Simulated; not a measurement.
Reactions of CH5MgN, SMILES `[CH3][Mg][NH2]`.

Isolated molecules relaxed with PBE0-D4/def2-TZVP; ΔE leaves out vibrations. CBS: MP2 limit from def2 TZ/QZ plus the TZ coupled-cluster correction, frozen cores. This one scheme is used for every species, atoms too. Functionals use def2-TZVPP. B3LYP here is the variant with VWN-RPA as its local correlation; programs differ in this. Open shells (•) are unrestricted, without spin–orbit coupling. Spin–orbit coupling would lower the free atoms: a little for C. For Mg outer-core shells are correlated without core-valence functions, so the limit isn't a true one: a few kJ/mol of doubt a bond, and 10 to 20 or more in all where bonds break to atoms. One conformer a species, not always the lowest.

```tsv
reaction	CCSD(T)/CBS(def2) (kJ/mol)
`[CH3][Mg][NH2]` → `[CH2]` (triplet) + `[NH2][MgH]`	470
`[CH3][Mg][NH2]` → `[CH3]`• + `[NH2][Mg]`•	295
`[CH3][Mg][NH2]` + dimethylamine → `[CH3][Mg][N](C)C` + NH₃	10
`[CH3][Mg][NH2]` → C• + 5 H• + Mg (atom) + N•	?
`[CH3][Mg][NH2]` + CH₃SH → `C[S][Mg][NH2]` + CH₄	-132
`[CH3][Mg][NH2]` + `CC(C)[Si]O` → `C[CH](C)[Mg][NH2]` + `C[Si]O`	?
`[CH3][Mg][NH2]` + CH₃OH → `C[O][Mg][NH2]` + CH₄	-135
`[CH3][Mg][NH2]` + H–F → `[NH2][Mg][F]` + CH₄	-194
`[CH3][Mg][NH2]` + H₂O → `[CH3][Mg][OH]` + NH₃	?
`[CH3][Mg][NH2]` + `OB([SiH3])Cl` → `C[SiH2]B(O)Cl` + `[NH2][MgH]`	-1
```

(1) Fill in the missing values. (An estimate is asked.)

Largest T1 diagnostic: 0.014, for `C[Si]O`.

## Answers

(1) The calculation gave: `[CH3][Mg][NH2]` → C• + 5 H• + Mg (atom) + N•: +2547.6 kJ/mol; `[CH3][Mg][NH2]` + `CC(C)[Si]O` → `C[CH](C)[Mg][NH2]` + `C[Si]O`: +20.3 kJ/mol; `[CH3][Mg][NH2]` + H₂O → `[CH3][Mg][OH]` + NH₃: -65.8 kJ/mol.

Wall-clock times of runs on species here (2 to 14 atoms): PBE0-D4/def2-TZVPP single point (22 runs), 0.15 to 3.7 s each; PBE0-D4/def2-TZVP relaxation (22 runs), 0.76 to 39 s each; CCSD(T)/def2-TZVPP single point (22 runs), 0.25 s to 7.4 min each; PBE0-D4/def2-TZVP vibrational analysis (21 runs), 0.8 s to 3.7 min each. They ran on 2 to 4 threads of various AMD EPYC, Arm Neoverse and Intel Xeon processors (where recorded). Some hosts were shared with other jobs. The program was a development build.
